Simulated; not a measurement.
All-electron atom: Tl in [Hg] 6p1 (the NIST ground configuration). All-electron calculation, Dirac Kohn-Sham, PBE, spin-unpolarised, spherical densities, finite nucleus; open shells fill j = l - 1/2 first; Fermi nuclear charge, rms radius 5.4759 fm. Program: a radial shooting solver on a logarithmic mesh with Libxc functionals.

Spin-orbit splittings of the eigenvalues, e(l+1/2) - e(l-1/2), with zeta = 2 splitting/(2l+1) and mean radii in bohr:

shell  occ.  splitting (eV)  zeta (eV)  <r> j=l-1/2  <r> j=l+1/2
2p        6            2065       1377      0.05589      0.06468
3p        6           459.2      306.1       0.1674       0.1835
3d       10           98.07      39.23       0.1595       0.1644
4p        6           111.6      74.42       0.3931       0.4274
4d       10           20.83      8.332       0.4333       0.4445
4f       14           4.599      1.314       0.4645       0.4710
5p        6           20.21      13.47       0.9419        1.036
5d       10           2.192     0.8768        1.360        1.418
6p        1          0.9906     0.6604        3.469        4.138

Run time: the calculation behind this took 0.2 s (wall time) on one thread (processor not recorded).
